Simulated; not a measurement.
Spin polarisation of the 5p4 shell in Xe2+. Start: [Kr] 4d10 5s2 5p(up 2, down 2); electrons of 5p are moved from spin down to spin up, other shells keep equal spins. All-electron calculation, non-relativistic Kohn-Sham, BLYP, spin-polarised, spherical densities, point nucleus. Program: a radial shooting solver on a logarithmic mesh with Libxc functionals. Estimate the energy gained and the exchange splitting at a moment of 2 Bohr magnetons.

Answer. At moment 2 the spin-polarisation energy is -0.715 eV and the 5p exchange splitting 1.410 eV, that is 0.705 eV per Bohr magneton; E = -I m^2/4 would give I = 0.715 eV.

Of two timed runs behind this, the shorter took 0.17 s of wall time and the longer 0.19 s, on one thread (processor not recorded).
